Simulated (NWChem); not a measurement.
GaH$_{4}$OCl; SMILES of its parts O.[Cl][GaH2]

```xyz
7

Ga     0.5319    -0.5054     0.0051
H      0.8906    -1.0379    -1.4246
H      1.0556    -0.9929     1.3905
Cl    -0.1361     1.6141     0.0014
O     -1.5449    -1.0284     0.0645
H     -1.8930    -0.1188     0.1062
H     -1.8675    -1.3957    -0.7694
```
Atoms are numbered in this order, from 1.

Program: NWChem. The geometry was optimised at PBE0/def2-SVP.

**Question.** Estimate the computed values for TPSS/def2-SVP. Quantities: highest occupied level (eV); orbital gap (eV); dipole (D).

**Answer.** 
```
Item                         Value
---------------------------  -----
highest occupied level (eV)  -6.64
orbital gap (eV)              5.81
dipole (D)                    3.74
```
